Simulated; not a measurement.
The numbers below are computed, except where a source is named.
The astatine anion At-, [Rn], held by a Watson sphere: a shell of charge +0.68 at radius R that stands for the Madelung well of a crystal (potential energy -0.68/R inside, -0.68/r outside, in hartree with lengths in bohr). Level of theory: scalar-relativistic Kohn-Sham, PBE, spin-unpolarised, spherical densities, finite nucleus; Fermi nuclear charge, rms radius of each element as measured or else 0.836 A^(1/3) + 0.57 fm (a radial shooting solver on a logarithmic mesh with Libxc functionals). Response by self-consistent Sternheimer equations with the Hartree and adiabatic LDA kernel, the relativistic mass of each level held fixed and spin-orbit coupling left out. The sphere does not respond.

R (bohr)  e(5d) (eV)  e(6s) (eV)  e(6p) (eV)  <r> 6p (bohr)  sum of <r^2> (bohr^2)  X-ray form factor at sin(theta)/lambda = 0.3 1/angstrom  alpha (bohr^3)
3.1          -36.507     -16.692      -4.542          2.736                  88.91                                                   63.670           57.59
3.7          -36.221     -16.297      -4.201          2.782                  90.93                                                   63.687           64.53
4.06         -36.049     -16.081      -3.991          2.803                  91.91                                                   63.692           68.70
4.7          -35.741     -15.727      -3.632          2.830                  93.29                                                   63.697           75.67
5.54         -35.361     -15.319      -3.212          2.852                  94.50                                                   63.700           83.47
6.64         -34.932     -14.877      -2.760          2.867                  95.41                                                   63.701           91.11

Time and hardware: 6 timed runs behind this took 0.2 to 0.21 s of wall time each (median 0.21 s), on one thread (processor not recorded).
